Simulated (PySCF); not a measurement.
Ionisation energy of Cm⁹³⁺ by level of theory

Cm⁹³⁺ [He] 2s1 (2S) → Cm⁹⁴⁺ 1s2 (1S), as a difference of total energies. Calculation: PySCF 2.14, in an uncontracted even-tempered set (15 s from 87 bohr⁻², ratio 2.5; 7 p from 130 bohr⁻², ratio 2.7; 5 d from 400 bohr⁻², ratio 2.7; 4 f from 600 bohr⁻², ratio 2.7); the non-relativistic Hamiltonian (point nucleus). Correlated levels: nothing frozen; virtual orbitals above 40 to 60 times the deepest correlated orbital energy dropped. The calculations carry no spin-orbit coupling.

```json
{"method": "UHF", "ionisation energy (eV)": "30313.7"}
{"method": "LDA", "ionisation energy (eV)": "30300.3"}
{"method": "PBE", "ionisation energy (eV)": "30321.5"}
{"method": "PBE0", "ionisation energy (eV)": "30319.6"}
{"method": "r2SCAN", "ionisation energy (eV)": "30308.0"}
{"method": "r2SCANh", "ionisation energy (eV)": "30308.6"}
{"method": "M06", "ionisation energy (eV)": "30304.2"}
{"method": "MP2 (all electrons)", "ionisation energy (eV)": "30313.9"}
{"method": "SCS-MP2 (all electrons)", "ionisation energy (eV)": "30313.9"}
```

The gap to the reference is mostly relativistic.

For comparison: 36493 ± 0.9 eV (theoretical estimate listed by NIST; NIST Atomic Spectra Database, ionization energies).
